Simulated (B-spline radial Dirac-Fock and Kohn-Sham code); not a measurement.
# Md³⁺: L2-M23M23 lines in intermediate coupling

System: mendelevium as Md³⁺, [Rn] 5f12, inside a Watson sphere of charge -3 and radius 2.4 Å (a model of the Madelung potential; inside it an electron's potential energy is raised by 18.0 eV).

Input file task.json (cfg lists n, l and occupation; rrms is the nuclear radius in fm):

```json
{"items": [{
  "Z": 101,
  "q": 3,
  "cfg": [[1, 0, 2], [2, 0, 2], [2, 1, 6], [3, 0, 2], [3, 1, 6], [3, 2, 10], [4, 0, 2], [4, 1, 6], [4, 2, 10], [4, 3, 14], [5, 0, 2], [5, 1, 6], [5, 2, 10], [5, 3, 12], [6, 0, 2], [6, 1, 6]],
  "A": 258,
  "rrms": 5.8921,
  "watson": [-3, 2.4],
  "do": ["binding", "quiet", "double"]
}]}
```

Launch: `python xray_run.py task.json out`

Calculated with a radial finite-basis atomic code, using Dirac-Fock energy differences between relaxed states, corrected for Breit and QED terms. The two-hole levels come from diagonalising the Coulomb interaction among the jj configurations; intensities are independent-particle Coulomb rates. Kinetic energies are from the vacuum level. Correlation and solid-state effects are left out. Open outer shells are spectators and are not coupled to the holes.

| kinetic energy (eV) | J | leading jj holes (weight) | leading LS term (weight) |
| --- | --- | --- | --- |
| 13275.5 | 0 | M2M2 (1.00) | ³P0 (0.66) |
| 14739.7 | 2 | M2M3 (1.00) | ¹D2 (0.67) |
| 14753.3 | 1 | M2M3 (1.00) | ³P1 (1.00) |
| 16174.0 | 0 | M3M3 (1.00) | ¹S0 (0.66) |
| 16201.6 | 2 | M3M3 (1.00) | ³P2 (0.67) |

The intensity is shared as follows: 14739.7 eV 46.7 %, 13275.5 eV 30.7 %, 14753.3 eV 21.7 %, 16174.0 eV 0.5 %, 16201.6 eV 0.4 %.

The strongest line, by its leading LS label ¹D2, lies at 14739.7 eV. The mean weight of the leading component is 1.00 in jj and 0.73 in LS coupling, so jj labels describe these levels better.
